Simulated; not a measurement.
Kinetic energies: the exact non-interacting value of the Kohn-Sham orbitals and orbital-free approximations, as 100 (|E| - |E exact|)/|E exact|, negative where the magnitude is too small. Species: Sb3+ [Kr] 4d10 5s2; Fe3+ [Ar] 3d5. All-electron calculation, non-relativistic Kohn-Sham, PBE, spin-polarised, spherical densities, point nucleus. Program: a radial shooting solver on a logarithmic mesh with Libxc functionals. Every spin shell is full or empty, so the densities are truly spherical. Functionals are evaluated on that one density, not self-consistently.

functional          Sb3+     Fe3+
exact (hartree)  6311.25  1260.47
Thomas-Fermi       -5.26    -6.54
von Weizsacker    -58.69   -47.83
TF + vW           +36.05   +45.63
TF + vW/9          -0.67    -0.75
TF + vW/5          +3.00    +3.89
revAPBEK           +0.30    +0.37
Perdew 92          -0.66    -0.73
Thakkar            -0.57    -0.39
LKT               +19.06   +25.17
PG1               +14.97   +20.07
DePristo-Kress     -0.09    -0.07
Ernzerhof          -0.39    -0.29

Time and hardware: of two timed runs behind this, the shorter needed 0.18 s of wall time and the longer 0.25 s, on one thread (processor not recorded).
